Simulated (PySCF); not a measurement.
# Level of theory and adiabatic energies of losing or gaining an electron: methyl acetate

Structure: `COC(C)=O` (C3H6O2).

All levels share the GFN2-xTB structures and the GFN2-xTB thermal terms; only the single-point energies (PySCF) change. Values are adiabatic energies of losing or gaining an electron (0 K, eV).

Measured (NIST Chemistry WebBook): adiabatic ionisation energy 10.25 eV.

```csv
level,ionisation energy to the radical cation
M06-L/ma-def2-TZVP (grid 3),10.06
PBE0-D3(BJ)/def2-SV(P),10.23
PBE0-D3(BJ)/ma-def2-TZVP,10.24
```

At M06-L/ma-def2-TZVP (grid 3) a relaxed species lies above the same state at the other structure, so the structures fit that level poorly.

The spread: 0.18 eV, from 10.06 to 10.24.

Known limits: the relaxed radical cation lies 0.03 eV above the vertical state at PBE0-D3(BJ)/ma-def2-TZVP, which can't hold for one state at its own minimum: the structure, made at another level, misses this level's minimum.

---

## Level of theory and adiabatic energies of losing or gaining an electron: `Cc1cnnc(C)n1` (C5H7N3)

All levels share the B3LYP/6-31G* structures and the GFN2-xTB thermal terms; only the single-point energies (PySCF) change. Values are adiabatic energies of losing or gaining an electron (0 K, eV).

```jsonl
{"level": "PBE0/6-31G*", "ionisation energy to the radical cation": "8.09"}
{"level": "PBE0-D3(BJ)/ma-def2-SVP", "ionisation energy to the radical cation": "8.23"}
```

The spread: 0.13 eV, from 8.09 to 8.23.

Caveats: ma-def2-SVP is a small basis, whose errors can reach tens of kJ/mol.

Differences come from unrounded values, so a last digit can differ from that of the printed terms.

---

## `CCC(F)=P` (C3H6FP): adiabatic energies of losing or gaining an electron at several levels

All levels share the PBE0-D3(BJ)/def2-SVP structures and the GFN2-xTB thermal terms; only the single-point energies (PySCF) change. Values are adiabatic energies of losing or gaining an electron (0 K, eV).

```tsv
level	ionisation energy to the radical cation	time
PBE-D3(BJ)/6-31+G*	8.81	85 s
ωB97X-D3(BJ)/ma-def2-TZVP	8.94	–
ωB97X-D3(BJ)/6-311+G** (grid 2, guess 1e, max cycle 100, fallback True)	8.99	3.6 min
```

Times are wall times for all single points of a level on 1 thread of Intel Xeon @ 2.70GHz, a shared host; the dash marks the run that also made the structures. PBE ran on a slower path of this set-up, which computes the density-fitting integrals anew in every SCF cycle while the other levels store them. So the times needn't show the usual order of cost, and those levels read slower than they are.

The spread: 0.18 eV, from 8.81 to 8.99.
